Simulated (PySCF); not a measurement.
Method: PBE-D3(BJ)/def2-TZVP // B3LYP-D3(BJ)/def2-TZVP (PySCF). All species are isolated molecules in the gas phase. One relaxed conformer stands for a flexible species; it need not be the lowest. Delta-SCF ions had no search for a lower state. Excitations are Tamm–Dancoff values on a coarser integration grid. The basis has no diffuse functions, so Rydberg states are missing or too high.

Reference species (SMILES): `CBBC` (C–B–B–C torsion 90°) (neutral, multiplicity 1).

```json
{
  "S1 oscillator strength": "0.004",
  "S1–T1 gap (TDA)": "0.75 eV",
  "vertical ionisation energy (Delta-SCF)": "9.40 eV"
}
```

Changed species: `B(CB)C`.

Question: Give the shifts of the S1 oscillator strength, S1–T1 gap (TDA) and vertical ionisation energy (Delta-SCF).

Answer: the S1 oscillator strength stays essentially unchanged; the S1–T1 gap (TDA) falls by 0.32 eV, to 0.43 eV; the vertical ionisation energy (Delta-SCF) goes up by 0.92 eV, to 10.32 eV.
